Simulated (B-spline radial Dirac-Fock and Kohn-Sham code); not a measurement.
Kohn-Sham estimates against Dirac-Fock for the levels of Sg⁸⁷⁺

System: Sg⁸⁷⁺ in the configuration [Ar] 3d1 (predicted ground configuration).

The density-functional columns are spherical, spin-unpolarised Dirac-Kohn-Sham results without Breit or QED terms: −ε is minus the orbital energy of the initial state and ΔSCF the difference of two total energies. The reference in the last column comes from ΔSCF Dirac-Fock with Breit, self-energy and vacuum polarisation, finite nucleus, configuration average. All numbers are from a radial B-spline solver, in eV; a selection of levels is shown. The Kohn-Sham columns are given as differences from the reference. For the 1s level of heavy atoms much of the gap between ΔSCF and the reference is the Breit and QED part, -1229.7 eV here; for other levels the error of the functional can be larger.

```
     level  LDA −ε − DF  LDA ΔSCF − DF  Dirac-Fock
    K (1s)       +189.6        +1254.7    173141.4
   L1 (2s)       -206.4          +52.0     40963.8
L2 (2p1/2)        -95.5         +235.5     40008.7
L3 (2p3/2)       -177.6          +66.4     32024.1
   M1 (3s)       -110.7           -6.7     15940.7
M2 (3p1/2)        -50.3          +62.6     15548.0
M3 (3p3/2)        -74.2          +21.2     13406.8
 M4,5 (3d)        -98.8          +11.1     12749.3
```

Values without a named source are computed, but for edge energies of neutral atoms, which are taken from tables.
